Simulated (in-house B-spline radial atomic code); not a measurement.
Ionisation energies with and without relativity, with size and susceptibility from the Dirac run. Dirac energy differences include first-order Breit, QED and recoil terms. NIST's values go from ground level to ground level; the uncertainty of those that are theory runs from under 0.1 % in few-electron ions to several per cent in heavy many-electron ones. Computed with an all-electron radial atomic-structure program (B-spline basis): non-relativistic Hartree-Fock and Dirac-Hartree-Fock, averages of the configuration (point nuclei without relativity, finite nuclei with it).

For ions that NIST doesn't list, the configuration is carried over from the isoelectronic series.

Some pairs differ by more than the removed electron.

```json
{"ion": "Li+", "configuration": "1s2", "configuration after": "1s1", "ionisation non-relativistic (eV)": "74.46", "ionisation Dirac Breit and QED (eV)": "74.45", "tabulated value (eV)": "75.6401", "tabulated kind": "tabulated theory", "radius at density 0.001 (bohr)": "1.823", "diamagnetic susceptibility (10⁻⁶ cm³/mol)": "-0.70522"}
{"ion": "Be+", "configuration": "[He] 2s1", "configuration after": "1s2", "ionisation non-relativistic (eV)": "18.13", "ionisation Dirac Breit and QED (eV)": "18.13", "tabulated value (eV)": "18.21115", "tabulated kind": "measured", "radius at density 0.001 (bohr)": "3.455", "diamagnetic susceptibility (10⁻⁶ cm³/mol)": "-5.1893"}
{"ion": "Sc+", "configuration": "[Ar] 3d1 4s1", "configuration after": "[Ar] 3d1", "ionisation non-relativistic (eV)": "?", "ionisation Dirac Breit and QED (eV)": "?", "tabulated value (eV)": "?", "tabulated kind": "measured", "radius at density 0.001 (bohr)": "?", "diamagnetic susceptibility (10⁻⁶ cm³/mol)": "?"}
{"ion": "Mn+", "configuration": "[Ar] 3d5 4s1", "configuration after": "[Ar] 3d5", "ionisation non-relativistic (eV)": "14.25", "ionisation Dirac Breit and QED (eV)": "14.39", "tabulated value (eV)": "15.63999", "tabulated kind": "measured", "radius at density 0.001 (bohr)": "3.982", "diamagnetic susceptibility (10⁻⁶ cm³/mol)": "-20.989"}
{"ion": "Co+", "configuration": "[Ar] 3d8", "configuration after": "[Ar] 3d7", "ionisation non-relativistic (eV)": "16.03", "ionisation Dirac Breit and QED (eV)": "15.88", "tabulated value (eV)": "17.0844", "tabulated kind": "measured", "radius at density 0.001 (bohr)": "3.289", "diamagnetic susceptibility (10⁻⁶ cm³/mol)": "-15.632"}
{"ion": "Ge+", "configuration": "[Ar] 3d10 4s2 4p1", "configuration after": "[Ar] 3d10 4s2", "ionisation non-relativistic (eV)": "15.15", "ionisation Dirac Breit and QED (eV)": "15.14", "tabulated value (eV)": "15.93461", "tabulated kind": "measured", "radius at density 0.001 (bohr)": "3.987", "diamagnetic susceptibility (10⁻⁶ cm³/mol)": "-22.57"}
{"ion": "Se+", "configuration": "[Ar] 3d10 4s2 4p3", "configuration after": "[Ar] 3d10 4s2 4p2", "ionisation non-relativistic (eV)": "?", "ionisation Dirac Breit and QED (eV)": "?", "tabulated value (eV)": "?", "tabulated kind": "measured", "radius at density 0.001 (bohr)": "?", "diamagnetic susceptibility (10⁻⁶ cm³/mol)": "?"}
{"ion": "Sn+", "configuration": "[Kr] 4d10 5s2 5p1", "configuration after": "[Kr] 4d10 5s2", "ionisation non-relativistic (eV)": "?", "ionisation Dirac Breit and QED (eV)": "?", "tabulated value (eV)": "?", "tabulated kind": "measured", "radius at density 0.001 (bohr)": "?", "diamagnetic susceptibility (10⁻⁶ cm³/mol)": "?"}
{"ion": "Er+", "configuration": "[Xe] 4f12 6s1", "configuration after": "[Xe] 4f12", "ionisation non-relativistic (eV)": "10.34", "ionisation Dirac Breit and QED (eV)": "11.02", "tabulated value (eV)": "11.916", "tabulated kind": "semi-empirical", "radius at density 0.001 (bohr)": "4.44", "diamagnetic susceptibility (10⁻⁶ cm³/mol)": "-42.318"}
{"ion": "Tl+", "configuration": "[Xe] 4f14 5d10 6s2", "configuration after": "[Xe] 4f14 5d10 6s1", "ionisation non-relativistic (eV)": "15.71", "ionisation Dirac Breit and QED (eV)": "18.37", "tabulated value (eV)": "20.4283", "tabulated kind": "measured", "radius at density 0.001 (bohr)": "4.011", "diamagnetic susceptibility (10⁻⁶ cm³/mol)": "-41.523"}
{"ion": "Bi+", "configuration": "[Xe] 4f14 5d10 6s2 6p2", "configuration after": "[Xe] 4f14 5d10 6s2 6p1", "ionisation non-relativistic (eV)": "14.60", "ionisation Dirac Breit and QED (eV)": "14.82", "tabulated value (eV)": "16.703", "tabulated kind": "measured", "radius at density 0.001 (bohr)": "4.376", "diamagnetic susceptibility (10⁻⁶ cm³/mol)": "-48.272"}
{"ion": "Np+", "configuration": "[Rn] 5f4 6d1 7s1", "configuration after": "[Rn] 5f5", "ionisation non-relativistic (eV)": "4.64", "ionisation Dirac Breit and QED (eV)": "11.19", "tabulated value (eV)": "11.5", "tabulated kind": "semi-empirical", "radius at density 0.001 (bohr)": "4.81", "diamagnetic susceptibility (10⁻⁶ cm³/mol)": "-63.506"}
{"ion": "Md+", "configuration": "[Rn] 5f13 7s1", "configuration after": "[Rn] 5f13", "ionisation non-relativistic (eV)": "9.75", "ionisation Dirac Breit and QED (eV)": "11.68", "tabulated value (eV)": "12.4", "tabulated kind": "semi-empirical", "radius at density 0.001 (bohr)": "4.39", "diamagnetic susceptibility (10⁻⁶ cm³/mol)": "-52.916"}
{"ion": "Cn+", "configuration": "[Rn] 5f14 6d10 7s1", "configuration after": "[Rn] 5f14 6d9 7s1", "ionisation non-relativistic (eV)": "24.62", "ionisation Dirac Breit and QED (eV)": "21.07", "tabulated value (eV)": "-", "tabulated kind": "-", "radius at density 0.001 (bohr)": "3.984", "diamagnetic susceptibility (10⁻⁶ cm³/mol)": "-53.773"}
```

(1) Fill in the row of Sc+.

(2) Fill in the row of Se+.

(3) Fill in the row of Sn+.

Results:

(1) ionisation non-relativistic (eV): 12.02; ionisation Dirac Breit and QED (eV): 12.08; tabulated value (eV): 12.79977; radius at density 0.001 (bohr): 4.299; diamagnetic susceptibility (10⁻⁶ cm³/mol): -24.122.

(2) ionisation non-relativistic (eV): 19.52; ionisation Dirac Breit and QED (eV): 19.52; tabulated value (eV): 21.196; radius at density 0.001 (bohr): 3.919; diamagnetic susceptibility (10⁻⁶ cm³/mol): -24.765.

(3) ionisation non-relativistic (eV): 13.63; ionisation Dirac Breit and QED (eV): 13.64; tabulated value (eV): 14.63307; radius at density 0.001 (bohr): 4.279; diamagnetic susceptibility (10⁻⁶ cm³/mol): -36.374.

Cost: 56 timed runs behind this took 0.01 to 2.7 s of wall time each (median 0.26 s), on one thread (processor not recorded).
